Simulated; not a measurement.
Consider the ligand exchange at the Si–N bond: `NC(O)N[SiH3]` + `N=CS` → `[SiH3]/N=C\S` + `NC(N)O`.

Program: an electronic-structure code. Geometries: PBE0-D4/def2-TZVP. ΔE: electronic, gas phase. CCSD(T)/CBS adds triple-zeta CCSD(T) − MP2 to the extrapolated MP2 energy (def2 sets, frozen cores). This one scheme is used for every species. Functionals use def2-TZVPP. Each species was taken in one conformer, which may not be the lowest.

`NC(O)N[SiH3]`:

Z-matrix (Å, degrees):
```
C
O 1 1.410
N 1 1.432 2 109.0
N 1 1.441 2 107.8 3 -125.9
H 1 1.100 2 110.4 3 117.2
H 2 0.963 1 106.7 3 169.9
Si 3 1.730 1 122.0 2 80.3
H 3 1.012 1 111.5 2 -64.4
H 4 1.015 1 109.8 2 64.0
H 4 1.013 1 110.2 2 -177.2
H 7 1.486 3 106.7 1 47.3
H 7 1.490 3 116.0 1 -73.2
H 7 1.486 3 107.5 1 166.0
```

`N=CS`:

Cartesian coordinates in Å:
```
N -0.275 0.937 -0.459
C -0.323 -0.217 0.049
S 1.084 -1.068 0.639
H -1.204 1.249 -0.737
H -1.230 -0.817 0.181
H 1.947 -0.084 0.329
```

`[SiH3]/N=C\S`:

Z-matrix (Å, degrees):
```
Si
N 1 1.724
H 1 1.483 2 107.6
H 1 1.497 2 115.1 3 120.7
H 1 1.483 2 107.6 3 -118.7
C 2 1.252 1 134.7 3 -121.7
S 6 1.769 2 130.8 1 0.0
H 6 1.097 2 120.6 1 -179.9
H 7 1.345 6 96.7 2 0.1
```

`NC(N)O`:

Cartesian coordinates in Å:
```
N -0.646 0.194 1.099
C -0.078 0.116 -0.211
N 0.275 -1.251 -0.443
O 1.132 0.833 -0.404
H -0.960 1.130 1.318
H 0.045 -0.096 1.781
H -0.831 0.522 -0.910
H 0.689 -1.366 -1.357
H -0.539 -1.843 -0.355
H 0.913 1.761 -0.517
```

```tsv
level	ΔE (kJ/mol)	difference from CCSD(T)/CBS
PBE-D4	2.2	-6.6
ωB97X-V	12.4	3.6
ωB97M-V	11.8	3.0
PBE0	6.3	-2.5
HF/def2-TZVPP	13.2	4.4
MP2/def2-TZVPP	8.4	-0.4
SCS-MP2/def2-TZVPP	10.4	1.6
CCSD(T)/def2-TZVPP	11.3	2.5
HF/CBS(def2)	12.6	3.8
MP2/CBS(def2)	6.0	-2.8
CCSD(T)/CBS	8.8	0
```

Largest T1 diagnostic among the species: 0.015.

From PBE to PBE0 (25 % exact exchange), in def2-TZVPP and without D4, ΔE moves by +3.9 kJ/mol.

CCSD(T)/CBS has its own doubt, a few kJ/mol and more with outer-core shells, so smaller differences from it don't rank the levels.

Wall times of runs on species here (6 to 13 atoms): PBE-D4/def2-TZVPP single point (4 runs), 1.2 to 3 s each; PBE0-D4/def2-TZVPP single point (4 runs), 1.2 to 3.5 s each; wB97M-V/def2-TZVPP single point (4 runs), 4.2 to 13 s each; B97M-V/def2-TZVPP single point (3 runs), 5.5 to 11 s each; CCSD(T)/def2-TZVPP single point (4 runs), 10 s to 4.5 min each; PBE0-D4/def2-TZVP vibrational analysis (3 runs), 78 s to 3.2 min each. They ran on 2 to 4 threads of various AMD EPYC and Arm Neoverse processors (where recorded). Some hosts were shared, so the times are rough. The program was a development build.
